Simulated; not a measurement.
Consider the ligand exchange at the Si–C bond: `C=[C]([AlH2])[SiH2]S` + `BO` → `BO[SiH2]S` + `C=[CH][AlH2]`.

Calculated with an electronic-structure code (gas phase, PBE0-D4/def2-TZVP geometries, no zero-point term in ΔE). CCSD(T)/CBS adds triple-zeta CCSD(T) − MP2 to the extrapolated MP2 energy (def2 sets, frozen cores). This one scheme is used for every species. DFT in def2-TZVPP. One conformer a species, not always the lowest. Close contacts that the SMILES don't draw, and that count in the energies: S···Al 2.57 Å in `C=[C]([AlH2])[SiH2]S`.

| level | ΔE (eV) |
| --- | --- |
| LDA (SPW92) | -0.31 |
| r2SCANh-D4 | -0.54 |
| ωB97X-V | -0.63 |
| r2SCAN0 | -0.59 |
| LC-ωPBE | -0.57 |
| HF/def2-SVP | -0.90 |
| CCSD(T)/def2-SVP | -0.51 |
| SCS-MP2/def2-TZVPP | -0.69 |

Task: What does CCSD(T)/CBS give? (Estimate.)

Result: The calculation gave: -0.63 eV. The listed levels differ from it by 0.32, 0.09, 0.00, 0.04, 0.06, -0.27, 0.12, -0.06 eV.

Largest T1 diagnostic among the species: 0.014.

At CCSD(T), def2-SVP lies +0.12 eV from the extrapolated value and def2-TZVPP +0.01 eV. In def2-TZVPP, CCSD(T) changes the Hartree–Fock value by +0.47 eV (the triples alone add +0.08 eV) and MP2 changes it by +0.50 eV. From PBE to PBE0 (25 % exact exchange), in def2-TZVPP and without D4, ΔE moves by −0.07 eV.

CCSD(T)/CBS has its own doubt, a few kJ/mol and more with outer-core shells, so smaller differences from it don't rank the levels.

Wall-clock times of runs on species here (5 to 12 atoms): CCSD(T)/def2-SVP single point (4 runs), 0.3 to 4 s each; PBE0-D4/def2-TZVP vibrational analysis (4 runs), 13 s to 3.7 min each. They ran on 2 to 4 threads of Intel Xeon Platinum 8175M (where recorded). Some hosts were shared, so the times are rough. The program was a development build.
